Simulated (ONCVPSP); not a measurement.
**Pseudopotential generation for Ba (Z = 56): ONCV, LDA (Perdew-Wang 92), scalar-relativistic.**

barium (Ba), optimised norm-conserving Vanderbilt (ONCV), made with ONCVPSP 4.0.1 (LDA (Perdew-Wang 92), scalar-relativistic). Core [Xe], reference 6s2. Waves: 6s: rc 4.00 bohr, ncon 4, nbas 8, qcut 1.4 1/bohr, 2 projectors, debl 1.4 Ha; p scattering state at 0.38 Ha: rc 4.05 bohr, ncon 3, nbas 7, qcut 2.1 1/bohr, 1 projector; d scattering state at 0.16 Ha: rc 4.20 bohr, ncon 4, nbas 8, qcut 2.2 1/bohr, 2 projectors, debl 0.7 Ha. Local part: polynomial inside 2.70 bohr (lpopt 5, dvloc0 4 Ha). Core correction: Teter function, fcfact 5.25, rcfact 1.2.

In the p channel the program set the typed energies aside and used 0.050 Ha. In the d channel the program set the typed energies aside and used -0.078, 0.622 Ha.

All-electron outer shells of the reference configuration (LDA (PZ), scalar-relativistic, ld1.x):

```csv
shell,level (eV),outermost node (bohr),outermost maximum (bohr)
6s,-3.35,1.96,4.05
```

(1) Estimate the cutoffs (Ha) at which the residual kinetic energy of the hardest occupied pseudo-wave falls to 1 and 0.1 mHa per electron.

(2) What does a ghost test show?

(3) Tests: 6s1; 6s1.5; 6s1 6p1; 6s0 6p1. Which has the largest error in its energy relative to the reference configuration, and how large is it?

Answers

(1) 1.5 Ha and 8.3 Ha. The cutoffs count occupied waves only; projector 2 of the s channel, the hardest unoccupied one, needs 12 Ha at the loose tolerance.

(2) No bound ghost flagged; no localised positive-energy state flagged.

(3) 6s1 6p1, with +5.7 meV (all-electron minus pseudo) on +2.12 eV.

Cost: the ONCVPSP run behind this needed 4.3 s on one thread (processor not recorded).
